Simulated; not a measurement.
Reaction (ligand exchange at a B–N bond): `BN[SiH2]C` + `OCCO` → `BOCCO` + `C[SiH2]N`

Computed with an electronic-structure code on PBE0-D4/def2-TZVP structures; ΔE is electronic, products minus reactants. CCSD(T)/CBS is the MP2 limit (def2-TZVPP, def2-QZVPP) plus CCSD(T) − MP2 in def2-TZVPP, frozen cores. This one scheme is used for every species. Functionals use def2-TZVPP. B3LYP here is the variant with VWN-RPA as its local correlation; programs differ in this. Each species was taken in one conformer, which may not be the lowest.

| level | ΔE (kcal/mol) | difference from CCSD(T)/CBS |
| --- | --- | --- |
| r2SCAN-D4 | 0.8 | 0.3 |
| B3LYP-D4 | 0.3 | -0.2 |
| ωB97M-V | 0.7 | 0.2 |
| B2PLYP | 0.0 | -0.5 |
| r2SCAN | 0.8 | 0.3 |
| B3LYP | -0.2 | -0.7 |
| CCSD/def2-TZVPP | 0.5 | 0.0 |
| HF/def2-QZVPP | -1.7 | -2.2 |
| MP2/def2-QZVPP | 0.6 | 0.1 |
| SCS-MP2/def2-QZVPP | 0.1 | -0.4 |
| CCSD(T)/CBS | 0.5 | 0 |

Largest T1 diagnostic among the species: 0.013.

In def2-TZVPP, CCSD(T) changes the Hartree–Fock value by +2.2 kcal/mol (the triples alone add +0.3 kcal/mol) and MP2 changes it by +2.3 kcal/mol.

CCSD(T)/CBS has its own doubt, a few kJ/mol and more with outer-core shells, so smaller differences from it don't rank the levels.

Wall-clock times of runs on species here (10 to 12 atoms): PBE0-D4/def2-TZVPP single point (4 runs), 2.5 to 5 s each on 2 to 4 threads; PBE0-D4/def2-TZVP vibrational analysis (2 runs), 96 s to 3.8 min each on 2 threads. They ran on AMD EPYC 7R13 or Arm Neoverse V1 (where recorded). Some hosts were shared with other jobs. The program was a development build.
